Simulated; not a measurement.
Reaction (redistribution): `O=C=[N][InH2]` + `BO[Si](F)(F)Br` → `F[Si](F)(Br)[O][InH2]` + `BN=C=O`

Program: an electronic-structure code. Geometries: PBE0-D4/def2-TZVP. ΔE: electronic, gas phase. CCSD(T)/CBS is the MP2 limit (def2-TZVPP, def2-QZVPP) plus CCSD(T) − MP2 in def2-TZVPP, frozen cores. DFT in def2-TZVPP. def2 core potentials past Kr. For Br, In outer-core shells are correlated without core-valence functions, which leaves a few kJ/mol of doubt a bond. Scalar relativity is left out up to krypton. Each species was taken in one conformer, which may not be the lowest.

```json
{"level": "PBE-D4", "ΔE (kJ/mol)": "6.5"}
{"level": "r2SCAN-D4", "ΔE (kJ/mol)": "10.3"}
{"level": "BHLYP-D4", "ΔE (kJ/mol)": "14.8"}
{"level": "B2PLYP", "ΔE (kJ/mol)": "14.5"}
{"level": "BHLYP", "ΔE (kJ/mol)": "17.0"}
{"level": "CCSD/def2-TZVPP", "ΔE (kJ/mol)": "21.4"}
{"level": "SCS-MP2/def2-QZVPP", "ΔE (kJ/mol)": "18.1"}
{"level": "MP2/CBS(def2)", "ΔE (kJ/mol)": "16.0"}
```

Q: What does CCSD(T)/CBS give? (An estimate is asked.)

A: Computed: +17.0 kJ/mol. The listed levels differ from it by -10.5, -6.7, -2.2, -2.5, 0.0, 4.4, 1.1, -1.0 kJ/mol.

Largest T1 diagnostic among the species: 0.017.

From PBE to PBE0 (25 % exact exchange), in def2-TZVPP and without D4, ΔE moves by +5.8 kJ/mol. Leaving LDA and LC-ωPBE aside and taking each functional with its dispersion term where it has one, the values, not all of them listed here, spread over 11.9 kJ/mol, from BLYP-D4 to PBE-QIDH. In def2-TZVPP, CCSD(T) changes the Hartree–Fock value by −5.3 kJ/mol (the triples alone add −1.1 kJ/mol) and MP2 changes it by −6.3 kJ/mol.

CCSD(T)/CBS has its own doubt, a few kJ/mol and more with outer-core shells, so smaller differences from it don't rank the levels.

Wall-clock times of runs on species here (6 to 8 atoms): BLYP-D4/def2-TZVPP single point (4 runs), 0.65 to 5.5 s each on 2 to 4 threads; PBE0-D4/def2-TZVP relaxation (4 runs), 21 s to 4.7 min each on 2 to 4 threads, plus one NVIDIA H100 GPU for one of the runs. They ran on various AMD EPYC and Intel Xeon processors. The hosts and some GPUs were shared, so the times are rough. The program was a development build.
